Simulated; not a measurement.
One change: `C/C(F)=C\F` becomes `C[SiH2]/C(F)=C\F`.

PBE0-D4/def2-TZVP geometries, multiplicity 1. Each molecule was computed in one conformer, which needn't be the lowest.

```
                                        property  `C/C(F)=C\F`
size of the dipole moment (B3LYP/def2-TZVPP) / D          0.70
             HOMO energy (B3LYP/def2-TZVPP) / eV         -6.94
             HOMO–LUMO gap (PBE/def2-TZVPP) / eV          5.36
           LUMO energy (ωB97M-V/def2-TZVPP) / eV          2.71
               HOMO energy (PBE/def2-TZVPP) / eV         -5.81
              LUMO energy (PBE0/def2-TZVPP) / eV          0.56
```

Give the same properties after the change, and the shifts. (An estimate is asked.)

The program gave:
```csv
property,`C[SiH2]/C(F)=C\F`,shift
size of the dipole moment (B3LYP/def2-TZVPP) / D,0.81,0.11
HOMO energy (B3LYP/def2-TZVPP) / eV,-7.20,-0.26
HOMO–LUMO gap (PBE/def2-TZVPP) / eV,4.85,-0.51
LUMO energy (ωB97M-V/def2-TZVPP) / eV,1.67,-1.04
HOMO energy (PBE/def2-TZVPP) / eV,-6.10,-0.29
LUMO energy (PBE0/def2-TZVPP) / eV,-0.32,-0.88
```

With PBE0 the HOMO falls by 0.28 eV and the LUMO falls by 0.88 eV, so the gap narrows by about 0.60 eV. PBE moves the HOMO by -0.29 eV and ωB97M-V by -0.27 eV. Dipoles are sizes alone; their direction can turn.

B3LYP here is the variant with VWN-RPA as its local correlation; programs differ in this.

Positive LUMOs are unbound, so they and the gaps depend on the basis.

Wall times of runs on species here (9 to 12 atoms): PBE0-D4/def2-TZVPP single point (2 runs), 2.6 to 3.6 s each on 2 to 4 threads; B97M-V/def2-TZVPP single point, 6.5 s on 2 threads; PBE0-D4/def2-TZVP relaxation (2 runs), 16 s to 2.2 min each on 2 to 4 threads; PBE0-D4/def2-TZVP vibrational analysis, 1.8 min on 2 threads. The processor was Arm Neoverse V1 (where recorded). Some hosts were shared, so the times are rough. The program was a development build.
